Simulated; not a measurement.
C2H3NSi, SMILES `[C-]#[N+][Si]C` (lower singlet) (charge 0, multiplicity 1). This singlet lies 1.53 eV below the relaxed triplet at the level frozen-core CCSD(T)/cc-pVTZ // B3LYP-D3(BJ)/def2-TZVP.

Cartesian coordinates (Å):
```xyz
7

C      2.7235     0.5322     0.0544
N      1.7248    -0.0698     0.2113
Si     0.3945    -1.1976     0.5269
C     -1.0066    -0.0101     0.0813
H     -0.9592     0.8809     0.7174
H     -1.9874    -0.4739     0.1915
H     -0.8897     0.3384    -0.9509
```
Charge 0, spin multiplicity 1.

Frozen-core energies in 6-31g from the program at a geometry from B3LYP-D3(BJ)/def2-TZVP; the HF reference has <S^2> = 0.00 (restricted, and unstable towards unrestricted orbitals) and the T1 diagnostic is 0.016.

| level | energy (Ha) |
|---|---|
| HF | -420.72700 |
| MP2 | -421.04186 |
| CCSD | -421.06984 |

Estimate the energies of CCSD(T), CCSDT and CCSDT(Q), and give each level's difference from CCSDT(Q).


```json
[
 {"level": "MP2", "energy (Ha)": "-421.04186", "difference from CCSDT(Q) (mHa)": "42.12"},
 {"level": "CCSD", "energy (Ha)": "-421.06984", "difference from CCSDT(Q) (mHa)": "14.14"},
 {"level": "CCSD(T)", "energy (Ha)": "-421.08223", "difference from CCSDT(Q) (mHa)": "1.75"},
 {"level": "CCSDT", "energy (Ha)": "-421.08306", "difference from CCSDT(Q) (mHa)": "0.92"},
 {"level": "CCSDT(Q)", "energy (Ha)": "-421.08398", "difference from CCSDT(Q) (mHa)": "0.00"}
]
```
